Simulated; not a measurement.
`FB1CN1` and `FB1NC1F` differ in one atom or group.

PBE0-D4/def2-TZVP geometries, multiplicity 1.

```csv
property,`FB1CN1`
HOMO energy (PBE/def2-TZVPP) / eV,-6.40
HOMO–LUMO gap (ωB97M-V/def2-TZVPP) / eV,12.20
HOMO energy (B3LYP/def2-TZVPP) / eV,-7.55
LUMO energy (ωB97M-V/def2-TZVPP) / eV,2.08
HOMO energy (ωB97M-V/def2-TZVPP) / eV,-10.11
zero-point energy (PBE0-D4/def2-TZVP) / kJ/mol,126.4
```

Problem. Give the same properties after the change, and the shifts. (Estimate.)

Solution. The program gave:
```csv
property,`FB1NC1F`,shift
HOMO energy (PBE/def2-TZVPP) / eV,-6.70,-0.30
HOMO–LUMO gap (ωB97M-V/def2-TZVPP) / eV,12.54,0.34
HOMO energy (B3LYP/def2-TZVPP) / eV,-8.04,-0.49
LUMO energy (ωB97M-V/def2-TZVPP) / eV,1.96,-0.12
HOMO energy (ωB97M-V/def2-TZVPP) / eV,-10.58,-0.47
zero-point energy (PBE0-D4/def2-TZVP) / kJ/mol,108.7,-17.7
```

With PBE0 the HOMO falls by 0.47 eV and the LUMO falls by 0.25 eV, so the gap widens by about 0.22 eV. PBE moves the HOMO by -0.30 eV and ωB97M-V by -0.47 eV.

B3LYP here is the variant with VWN-RPA as its local correlation; programs differ in this.

Positive LUMOs are unbound, so they and the gaps depend on the basis.

Wall times of runs on species here (7 atoms): PBE0-D4/def2-TZVPP single point (2 runs), 1.8 to 2.6 s each; PBE0-D4/def2-TZVP vibrational analysis (2 runs), 56 to 89 s each. They ran on 2 threads of Arm Neoverse V1 or Arm Neoverse V2. The hosts were shared, so the times are rough. The program was a development build.
